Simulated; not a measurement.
Species: the astatine anion At-. Configuration: [Rn]. Calculated with a radial shooting solver on a logarithmic mesh with Libxc functionals: scalar-relativistic Kohn-Sham, LB94 model potential, spin-unpolarised, spherical densities, point nucleus; Watson sphere of charge +1 and radius 4.46 bohr.

Radial electron density D(r) = 4 pi r^2 rho(r):

| r (bohr) | D(r) (e/bohr) |
|---|---|
| 0.001485 | 25.45 |
| 0.001729 | 30.97 |
| 0.002013 | 37.41 |
| 0.002343 | 44.83 |
| 0.00275 | 53.69 |
| 0.003201 | 63.02 |
| 0.003727 | 73.03 |
| 0.004339 | 83.40 |
| 0.005051 | 93.65 |
| 0.00588 | 103.2 |
| 0.0069 | 111.6 |
| 0.008033 | 117.2 |
| 0.009352 | 120.0 |
| 0.01089 | 119.7 |
| 0.01267 | 116.6 |
| 0.01475 | 112.0 |
| 0.01718 | 107.7 |
| 0.02016 | 106.3 |
| 0.02347 | 110.3 |
| 0.02732 | 120.4 |
| 0.0318 | 135.2 |
| 0.03702 | 150.7 |
| 0.0431 | 161.3 |
| 0.05058 | 162.2 |
| 0.05888 | 152.6 |
| 0.06855 | 138.4 |
| 0.0798 | 128.9 |
| 0.0929 | 131.1 |
| 0.1082 | 143.1 |
| 0.1269 | 153.8 |
| 0.1478 | 148.5 |
| 0.172 | 126.5 |
| 0.2002 | 101.1 |
| 0.2331 | 89.37 |
| 0.2714 | 95.10 |
| 0.3185 | 105.0 |
| 0.3708 | 101.1 |
| 0.4316 | 81.39 |
| 0.5025 | 57.08 |
| 0.585 | 39.94 |
| 0.681 | 32.37 |
| 0.7928 | 29.12 |
| 0.9303 | 24.77 |
| 1.083 | 18.89 |
| 1.261 | 13.15 |
| 1.468 | 9.036 |
| 1.709 | 6.577 |
| 1.989 | 5.077 |
| 2.334 | 3.867 |
| 2.718 | 2.827 |
| 3.164 | 1.902 |
| 3.683 | 1.158 |
| 4.288 | 0.6251 |
| 4.992 | 0.2862 |
| 5.858 | 0.1005 |
| 6.819 | 0.02896 |
| 7.939 | 0.006304 |
| 9.242 | 0.0009951 |

D(r) has 4 maxima, at r = 0.00989, 0.0471, 0.131, 0.331 bohr, and minima at 0.0195, 0.0837, 0.237 bohr, inside which lie 1.87, 10.94, 30.15 electrons.

Time and hardware: the calculation behind this took 0.39 s on one thread (processor not recorded).
